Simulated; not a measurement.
Reactions of CH₈AlBSi (`[BH2][AlH][CH2][SiH3]`).

Calculated with an electronic-structure code (gas phase, PBE0-D4/def2-TZVP geometries, no zero-point term in ΔE). CCSD(T)/CBS adds triple-zeta CCSD(T) − MP2 to the extrapolated MP2 energy (def2 sets, frozen cores). This one scheme is used for every species. DFT in def2-TZVPP. Triplets are unrestricted, without spin–orbit coupling. def2 core potentials past Kr. For Sn outer-core shells are correlated without core-valence functions, which leaves a few kJ/mol of doubt a bond. One conformer a species, not always the lowest.

| reaction | CCSD(T)/CBS(def2) (kcal/mol) |
| --- | --- |
| `[BH2][AlH][CH2][SiH3]` + `[SiH3]S` → `[SiH3][CH2][AlH][S][SiH3]` + BH₃ | ? |
| `[BH2][AlH][CH2][SiH3]` + `CS[SiH2]O` → `BO[SiH2]SC` + `[AlH2][CH2][SiH3]` | ? |
| `[BH2][AlH][CH2][SiH3]` + CH₃SH → `[BH2][AlH][S]C` + `C[SiH3]` | -25.0 |
| `[BH2][AlH][CH2][SiH3]` + `C=CS[SiH3]` → `C=[CH][AlH][CH2][SiH3]` + `BS[SiH3]` | -42.1 |
| `[BH2][AlH][CH2][SiH3]` → `[BH2][AlH][SiH3]` + `[CH2]` (triplet) | 114.6 |
| `[BH2][AlH][CH2][SiH3]` + `[OH][Sn][Cl]` → `[SiH3][O][Sn][Cl]` + `[BH2][AlH][CH3]` | -24.0 |

(1) Fill in the missing values. (Estimate.)

Largest T1 diagnostic: 0.017, for `[OH][Sn][Cl]`.

Results:

(1) Computed: `[BH2][AlH][CH2][SiH3]` + `[SiH3]S` → `[SiH3][CH2][AlH][S][SiH3]` + BH₃: -38.0 kcal/mol; `[BH2][AlH][CH2][SiH3]` + `CS[SiH2]O` → `BO[SiH2]SC` + `[AlH2][CH2][SiH3]`: -39.2 kcal/mol.

Wall-clock times of runs on species here (3 to 14 atoms): PBE0-D4/def2-TZVPP single point (18 runs), 0.35 to 7.5 s each; PBE0-D4/def2-TZVP vibrational analysis (16 runs), 1.9 s to 5.4 min each. They ran on 2 to 4 threads of various AMD EPYC, Arm Neoverse and Intel Xeon processors (where recorded). Some hosts were shared, and the program was a development build.
